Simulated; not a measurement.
Calculated with an electronic-structure code (gas phase, PBE0-D4/def2-TZVP geometries, no zero-point term in ΔE). CCSD(T)/CBS is the MP2 limit (def2-TZVPP, def2-QZVPP) plus CCSD(T) − MP2 in def2-TZVPP, frozen cores. DFT in def2-TZVPP. For Ge outer-core shells are correlated without core-valence functions, which leaves a few kJ/mol of doubt a bond. Scalar relativity is left out up to krypton. One conformer a species, not always the lowest.

`C=C[SiH2]O` + `O[SiH](F)[O][GeH3]` → `C=C[SiH](O)O` + `F[SiH2][O][GeH3]`  (redistribution)

```json
{"level": "revPBE-D4", "ΔE (kJ/mol)": "6.6"}
{"level": "PBE0-D4", "ΔE (kJ/mol)": "7.3"}
{"level": "CAM-B3LYP-D4", "ΔE (kJ/mol)": "6.1"}
{"level": "PBE-QIDH", "ΔE (kJ/mol)": "6.7"}
{"level": "PBE", "ΔE (kJ/mol)": "5.6"}
{"level": "CCSD/def2-TZVPP", "ΔE (kJ/mol)": "6.7"}
{"level": "MP2/def2-QZVPP", "ΔE (kJ/mol)": "5.0"}
{"level": "MP2/CBS(def2)", "ΔE (kJ/mol)": "5.0"}
```

Question: What does CCSD(T)/CBS give? (An estimate is asked.)

Answer: Computed: +6.1 kJ/mol. The listed levels differ from it by 0.5, 1.2, 0.0, 0.6, -0.5, 0.6, -1.1, -1.1 kJ/mol.

Question: What do rigid-rotor, harmonic-oscillator terms from PBE0-D4/def2-TZVP frequencies (298.15 K, 1 bar) make of the CCSD(T)/CBS value? (Best estimate.)

Answer: Computed: ΔZPE = +1.5 kJ/mol, ΔH = +7.1 kJ/mol, ΔS = -2 J/(mol·K), ΔG = +7.8 kJ/mol. Modes under 50 cm⁻¹ make the entropy rough.

Largest T1 diagnostic among the species: 0.012.

Leaving LDA and LC-ωPBE aside and taking each functional with its dispersion term where it has one, the values, not all of them listed here, spread over 3.2 kJ/mol, from B2PLYP to r2SCAN0-D4.

CCSD(T)/CBS has its own doubt, a few kJ/mol and more with outer-core shells, so smaller differences from it don't rank the levels.

Wall-clock times of runs on species here (9 to 11 atoms): revPBE-D4/def2-TZVPP single point (4 runs), 1.4 to 4.1 s each; PBE0-D4/def2-TZVPP single point (4 runs), 2.4 to 5.5 s each; MP2/def2-QZVPP single point (4 runs), 18 to 40 s each; CCSD(T)/def2-TZVPP single point (4 runs), 2.1 to 2.8 min each. They ran on 2 to 4 threads of Arm Neoverse V2 or Intel Xeon Platinum 8581C (where recorded). Some hosts were shared, so the times are rough. The program was a development build.
